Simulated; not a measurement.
Born–Oppenheimer molecular dynamics of Cl$_{3}$GeHO (6 atoms, charge 0, multiplicity 1). It starts from a relaxed structure.

Theory: RHF/def2-SVP.

```
ensemble        : NVT, Nosé–Hoover chain
time step       : 0.5 fs
steps asked     : 250
set temperature : 700 K
thermostat      : time constant 100 fs, chain length 3 (defaults)
seed            : 10811
```

Frames 2.5 fs apart, positions in Å, forces in eV/Å.

Velocities at 75 fs (Å/ps):

```
Ge 2.00 0.77 0.80
O 7.78 1.65 -0.34
H 16.34 -24.78 -0.68
Cl -9.78 -1.22 3.52
Cl 0.79 0.28 -2.32
Cl 0.91 -0.69 -2.67
```

```xyz
6
Properties=species:S:1:pos:R:3:forces:R:3 time_fs=75 energy_less_start_eV=0.074 T=670
Ge -0.019 -0.032 -0.032 -1.11 0.00 0.02
O -0.052 -0.100 1.698 0.05 0.22 -0.34
H -0.522 -0.833 2.052 -0.21 -0.29 0.32
Cl 1.964 0.055 -0.653 0.85 -0.10 -0.35
Cl -0.971 1.772 -0.721 0.07 -0.55 0.16
Cl -1.024 -1.815 -0.780 0.36 0.73 0.20
6
Properties=species:S:1:pos:R:3:forces:R:3 time_fs=77.5 energy_less_start_eV=0.137 T=561
Ge -0.015 -0.030 -0.030 -1.75 -0.03 0.02
O -0.033 -0.097 1.697 -0.86 -1.27 0.45
H -0.476 -0.886 2.052 0.61 1.15 -0.31
Cl 1.940 0.052 -0.644 1.57 -0.07 -0.61
Cl -0.969 1.772 -0.727 0.06 -0.57 0.19
Cl -1.021 -1.816 -0.787 0.37 0.78 0.26
6
Properties=species:S:1:pos:R:3:forces:R:3 time_fs=80 energy_less_start_eV=0.182 T=484
Ge -0.012 -0.028 -0.028 -2.35 -0.07 0.09
O -0.017 -0.097 1.697 -0.16 0.12 -0.15
H -0.402 -0.885 2.039 -0.17 -0.26 0.38
Cl 1.919 0.048 -0.637 2.26 -0.05 -0.85
Cl -0.967 1.772 -0.732 0.04 -0.57 0.23
Cl -1.018 -1.816 -0.793 0.38 0.82 0.31
6
Properties=species:S:1:pos:R:3:forces:R:3 time_fs=82.5 energy_less_start_eV=0.246 T=370
Ge -0.011 -0.026 -0.026 -2.85 -0.14 0.17
O -0.001 -0.098 1.697 -0.03 0.60 -0.26
H -0.333 -0.895 2.048 -0.35 -0.72 0.57
Cl 1.901 0.045 -0.631 2.86 -0.02 -1.07
Cl -0.965 1.770 -0.737 0.01 -0.54 0.25
Cl -1.014 -1.814 -0.798 0.37 0.83 0.34
6
Properties=species:S:1:pos:R:3:forces:R:3 time_fs=85 energy_less_start_eV=0.297 T=279
Ge -0.012 -0.025 -0.024 -3.15 -0.25 0.23
O 0.014 -0.096 1.697 -0.77 -1.22 0.77
H -0.280 -0.935 2.084 0.35 1.16 -0.39
Cl 1.889 0.041 -0.626 3.27 0.00 -1.22
Cl -0.963 1.767 -0.742 -0.03 -0.50 0.27
Cl -1.009 -1.811 -0.804 0.33 0.80 0.34
6
Properties=species:S:1:pos:R:3:forces:R:3 time_fs=87.5 energy_less_start_eV=0.299 T=280
Ge -0.016 -0.023 -0.021 -3.17 -0.34 0.32
O 0.028 -0.099 1.698 -0.44 -0.13 0.33
H -0.212 -0.922 2.104 -0.03 0.14 0.01
Cl 1.881 0.038 -0.624 3.43 0.01 -1.29
Cl -0.960 1.764 -0.746 -0.07 -0.43 0.29
Cl -1.004 -1.807 -0.808 0.28 0.75 0.34
6
Properties=species:S:1:pos:R:3:forces:R:3 time_fs=90 energy_less_start_eV=0.301 T=284
Ge -0.022 -0.022 -0.018 -2.89 -0.43 0.39
O 0.039 -0.102 1.701 -0.17 1.21 -0.34
H -0.144 -0.903 2.127 -0.33 -1.12 0.58
Cl 1.879 0.034 -0.624 3.31 0.01 -1.26
Cl -0.958 1.759 -0.750 -0.12 -0.35 0.30
Cl -0.998 -1.801 -0.812 0.21 0.68 0.32
6
Properties=species:S:1:pos:R:3:forces:R:3 time_fs=92.5 energy_less_start_eV=0.266 T=358
Ge -0.031 -0.021 -0.015 -2.33 -0.51 0.40
O 0.050 -0.101 1.704 -0.61 -0.70 0.83
H -0.091 -0.931 2.174 0.07 0.88 -0.64
Cl 1.883 0.031 -0.626 2.94 0.01 -1.15
Cl -0.956 1.754 -0.754 -0.19 -0.24 0.29
Cl -0.992 -1.794 -0.816 0.12 0.56 0.28
6
Properties=species:S:1:pos:R:3:forces:R:3 time_fs=95 energy_less_start_eV=0.216 T=466
Ge -0.042 -0.020 -0.012 -1.56 -0.54 0.41
O 0.059 -0.102 1.709 -0.55 -0.16 0.49
H -0.036 -0.921 2.191 -0.03 0.41 -0.44
Cl 1.892 0.027 -0.630 2.37 0.00 -0.97
Cl -0.955 1.749 -0.757 -0.25 -0.13 0.28
Cl -0.986 -1.786 -0.819 0.02 0.42 0.24
6
Properties=species:S:1:pos:R:3:forces:R:3 time_fs=97.5 energy_less_start_eV=0.191 T=529
Ge -0.055 -0.020 -0.008 -0.67 -0.52 0.43
O 0.066 -0.103 1.715 -0.47 1.65 -0.72
H 0.018 -0.895 2.188 -0.16 -1.37 0.59
Cl 1.905 0.023 -0.635 1.71 -0.01 -0.75
Cl -0.953 1.743 -0.759 -0.31 -0.01 0.26
Cl -0.979 -1.777 -0.822 -0.09 0.26 0.19
6
Properties=species:S:1:pos:R:3:forces:R:3 time_fs=100 energy_less_start_eV=0.154 T=614
Ge -0.068 -0.020 -0.003 0.22 -0.46 0.37
O 0.071 -0.100 1.720 -0.61 -0.26 0.39
H 0.065 -0.927 2.205 -0.06 0.56 -0.58
Cl 1.921 0.020 -0.642 1.03 -0.02 -0.53
Cl -0.952 1.737 -0.761 -0.38 0.11 0.23
Cl -0.973 -1.767 -0.825 -0.21 0.06 0.12
6
Properties=species:S:1:pos:R:3:forces:R:3 time_fs=102.5 energy_less_start_eV=0.152 T=633
Ge -0.081 -0.021 0.001 1.06 -0.35 0.31
O 0.073 -0.097 1.726 -0.63 -0.47 0.39
H 0.107 -0.936 2.196 -0.08 0.76 -0.64
Cl 1.939 0.016 -0.650 0.40 -0.03 -0.32
Cl -0.952 1.732 -0.763 -0.43 0.23 0.20
Cl -0.966 -1.758 -0.827 -0.32 -0.14 0.05
```

Of the whole run (125 fs, mean temperature of the second half 472 K): The conserved energy stayed within 0.15 meV per atom of its start (net change 0.13 meV per atom), so the integration is sound. The mean temperature of the second half is 33 % below the set value. A run of 0.12 ps of so small a system gives no equilibrium averages.

The run took 5.6 min on 2 threads of Arm Neoverse V2 (shared host), peak memory 0.24 GiB.
